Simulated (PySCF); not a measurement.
C₄H₈OSi, SMILES OCCC#C[SiH3]. Atoms are numbered in the order given.

```xyz
14

O     -3.5313     0.3355     0.5583
C     -2.2742    -0.1020     0.1348
C     -1.1547     0.8442     0.5867
C      0.1704     0.3820     0.2120
C      1.2643    -0.0402    -0.1230
Si     2.9099    -0.6634    -0.6143
H     -3.7565     1.1332     0.0686
H     -2.1097    -1.0929     0.5845
H     -2.2178    -0.2372    -0.9627
H     -1.3256     1.8466     0.1536
H     -1.2191     0.9636     1.6814
H      3.8651    -0.5368     0.5260
H      2.8112    -2.0998    -1.0091
H      3.4289     0.1232    -1.7723
```
Charge 0, spin multiplicity 1.

Geometry optimised at PBE0-D3(BJ)/def2-SVP. This is a generated structure with no PubChem entry under its InChIKey; it may be hypothetical. The values are those of a single conformer.

Two levels are set side by side: PBE/pcSseg-1 (PySCF) and KT2/pcSseg-1 (PySCF). GIAO shifts against H2O (¹⁷O), TMS (²⁹Si), TMS (¹H), TMS (¹³C) at the same level; non-relativistic, no solvent, atoms listed together averaged. Differences are taken from unrounded values.

```
quantity                        KT2
----------------------------  -----
δ(¹⁷O) of O1 (ppm)             52.5
δ(¹³C) of C2 (ppm)             68.6
δ(¹³C) of C3 (ppm)             31.5
δ(¹³C) of C4 (ppm)            107.4
δ(¹³C) of C5 (ppm)             72.0
δ(²⁹Si) of Si6 (ppm)          -98.7
δ(¹H) of H7 (ppm)              0.06
δ(¹H) of H12, H13, H14 (ppm)   4.55
```

Q: What does PBE give, and how far is it from KT2? (An estimate is asked for; the answer gives what the named calculation found.)

A: 
```tsv
quantity	PBE	PBE minus KT2
δ(¹⁷O) of O1 (ppm)	55.4	2.8
δ(¹³C) of C2 (ppm)	70.1	1.4
δ(¹³C) of C3 (ppm)	32.1	0.6
δ(¹³C) of C4 (ppm)	114.5	7.1
δ(¹³C) of C5 (ppm)	78.5	6.5
δ(²⁹Si) of Si6 (ppm)	-102.2	-3.4
δ(¹H) of H7 (ppm)	0.02	-0.04
δ(¹H) of H12, H13, H14 (ppm)	4.55	0.00
```

Rough cost on one machine, each run with all the roots and properties that it gave: KT2 against PBE within a factor of 2.
